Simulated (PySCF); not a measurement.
Field gradients from PBE0/pcSseg-1 densities (PySCF, non-relativistic) at GFN2-xTB geometries, isolated species, one conformer each; χzz is the principal value of largest magnitude, with Q(14N) = 0.02044 b, Q(17O) = −0.0256 b, Q(35Cl) = −0.0817 b. GFN2-xTB bond lengths can be off by several hundredths of an ångström, more for odd bonds, and the gradients follow them. The small basis limits the accuracy of the gradients.

(1) Rank these 14N sites by the size of the quadrupole coupling, smallest first.
A. The pyridine-type nitrogen of `Cc1cc(S)ccn1`
B. N6 (amide nitrogen) in `[CH3:1][CH2:2][CH2:3][Si@H:4]([NH2:5])[NH:6][CH:7]=[O:8]`
C. The nitrile nitrogen of `N#CC1(S)CC=CC1`
D. The secondary amine nitrogen of `CC[C@@H]1C=CCN1`
E. N3 (primary amine nitrogen) in `[CH3:1][C@H:2]([NH2:3])[CH2:4]/[CH:5]=[N:6]/[SiH2:7][OH:8]`
F. N1 (silicon-bound nitrogen) in `[NH2:1][Si@@H:2]1[CH2:3][NH:4][CH2:5][CH2:6][CH2:7][O:8]1`

(2) These 17O couplings (χzz in MHz, η) are listed in rising order: (-10.41, 0.41); (-9.127, 0.44); (-8.701, 0.02); (10.01, 0.50); (11.79, 0.48); (12.40, 0.62). Assign them to: the carbonyl oxygen of `CC[C@H](C)C(=O)Cl`; O4 (ketone oxygen) in `[CH3:1][C@H:2]1[C:3](=[O:4])[CH:5]=[C:6]([Cl:7])[C:8]1=[O:9]`; O4 (furan-type oxygen) in `[CH3:1][c:2]1[cH:3][o:4][c:5]([C:6](=[O:7])[Cl:8])[cH:9]1`; O7 (carbonyl oxygen) in `[CH3:1][O:2][C:3](=[O:4])[CH2:5][C:6](=[O:7])[SiH2:8][CH2:9][Cl:10]`; the silyl ether oxygen of `N[Si@@H]1CNCCCO1`; the silanol oxygen of `C[C@H](N)C/C=N/[SiH2]O`.

(3) Rank these 35Cl sites by the size of the quadrupole coupling, smallest first.
A. The silicon-bound chlorine of `CC(C)C[Si](P)(P)Cl`
B. The chlorine bonded to C of `CC[C@H](C)C(=O)Cl`
C. The chlorine bonded to C of `Cc1coc(C(=O)Cl)c1`
D. The alkyl chlorine of `COC(=O)CC(=O)[SiH2]CCl`

Results:

(1) B (3.095 MHz), F (4.197 MHz), C (4.571 MHz), A (5.150 MHz), E (5.607 MHz), D (6.027 MHz).

(2) -10.41 MHz, η 0.41: the silyl ether oxygen of `N[Si@@H]1CNCCCO1`; -9.127 MHz, η 0.44: the silanol oxygen of `C[C@H](N)C/C=N/[SiH2]O`; -8.701 MHz, η 0.02: O4 (furan-type oxygen) in `[CH3:1][c:2]1[cH:3][o:4][c:5]([C:6](=[O:7])[Cl:8])[cH:9]1`; 10.01 MHz, η 0.50: the carbonyl oxygen of `CC[C@H](C)C(=O)Cl`; 11.79 MHz, η 0.48: O4 (ketone oxygen) in `[CH3:1][C@H:2]1[C:3](=[O:4])[CH:5]=[C:6]([Cl:7])[C:8]1=[O:9]`; 12.40 MHz, η 0.62: O7 (carbonyl oxygen) in `[CH3:1][O:2][C:3](=[O:4])[CH2:5][C:6](=[O:7])[SiH2:8][CH2:9][Cl:10]`.

(3) A (41.81 MHz), B (60.38 MHz), C (64.40 MHz), D (77.47 MHz).

All sites together:

| nucleus | site | Vzz (au) | η | χzz (MHz) |
| --- | --- | --- | --- | --- |
| 14N | the nitrile nitrogen of N#CC1(S)CC=CC1 | -0.952 | 0.04 | -4.571 |
| 14N | the secondary amine nitrogen of CC[C@@H]1C=CCN1 | -1.255 | 0.14 | -6.027 |
| 14N | N3 (primary amine nitrogen) in [CH3:1][C@H:2]([NH2:3])[CH2:4]/[CH:5]=[N:6]/[SiH2:7][OH:8] | -1.167 | 0.11 | -5.607 |
| 14N | the pyridine-type nitrogen of Cc1cc(S)ccn1 | -1.072 | 0.27 | -5.150 |
| 14N | N1 (silicon-bound nitrogen) in [NH2:1][Si@@H:2]1[CH2:3][NH:4][CH2:5][CH2:6][CH2:7][O:8]1 | -0.874 | 0.40 | -4.197 |
| 14N | N6 (amide nitrogen) in [CH3:1][CH2:2][CH2:3][Si@H:4]([NH2:5])[NH:6][CH:7]=[O:8] | -0.644 | 0.65 | -3.095 |
| 17O | the carbonyl oxygen of CC[C@H](C)C(=O)Cl | -1.663 | 0.50 | 10.01 |
| 17O | O4 (ketone oxygen) in [CH3:1][C@H:2]1[C:3](=[O:4])[CH:5]=[C:6]([Cl:7])[C:8]1=[O:9] | -1.960 | 0.48 | 11.79 |
| 17O | O4 (furan-type oxygen) in [CH3:1][c:2]1[cH:3][o:4][c:5]([C:6](=[O:7])[Cl:8])[cH:9]1 | 1.447 | 0.02 | -8.701 |
| 17O | O7 (carbonyl oxygen) in [CH3:1][O:2][C:3](=[O:4])[CH2:5][C:6](=[O:7])[SiH2:8][CH2:9][Cl:10] | -2.062 | 0.62 | 12.40 |
| 17O | the silyl ether oxygen of N[Si@@H]1CNCCCO1 | 1.731 | 0.41 | -10.41 |
| 17O | the silanol oxygen of C[C@H](N)C/C=N/[SiH2]O | 1.517 | 0.44 | -9.127 |
| 35Cl | the alkyl chlorine of COC(=O)CC(=O)[SiH2]CCl | 4.035 | 0.04 | -77.47 |
| 35Cl | the chlorine bonded to C of Cc1coc(C(=O)Cl)c1 | 3.355 | 0.29 | -64.40 |
| 35Cl | the chlorine bonded to C of CC[C@H](C)C(=O)Cl | 3.145 | 0.29 | -60.38 |
| 35Cl | the silicon-bound chlorine of CC(C)C[Si](P)(P)Cl | 2.178 | 0.05 | -41.81 |

Time and hardware: 11 timed runs behind this (PBE0/pcSseg-1 NMR shielding; inputs of 14 to 21 atoms) took 24 to 93 s of wall time each (median 41 s), on one thread of various AMD EPYC and Arm Neoverse processors (where recorded). Some hosts were shared with other jobs, which can slow a run.
